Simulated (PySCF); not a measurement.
Ligand exchange on a metal centre used in film growth or etching (Zn N(CH3)2-Br). Gas-phase values, no solvent. One relaxed conformer stands for each flexible species; it need not be the lowest.

Computed with TPSSh-D3(BJ)/def2-TZVP // TPSS-D3(BJ)/def2-SVP (PySCF 2.14.0). All candidates: neutral, multiplicity 1. 

```yaml
HOMO: -5.45 eV
HOMO–LUMO gap: 4.09 eV
LUMO: -1.36 eV
```

Task: Identify which member has these values.
A) [Zn(Br)2]
B) [Zn(N(CH3)2)(Br)]
C) [Zn(N(CH3)2)2]

Result: B, [Zn(N(CH3)2)(Br)]. The others give [Zn(N(CH3)2)2]: -5.03 eV, 4.47 eV, -0.56 eV; [Zn(Br)2]: -7.90 eV, 5.68 eV, -2.22 eV
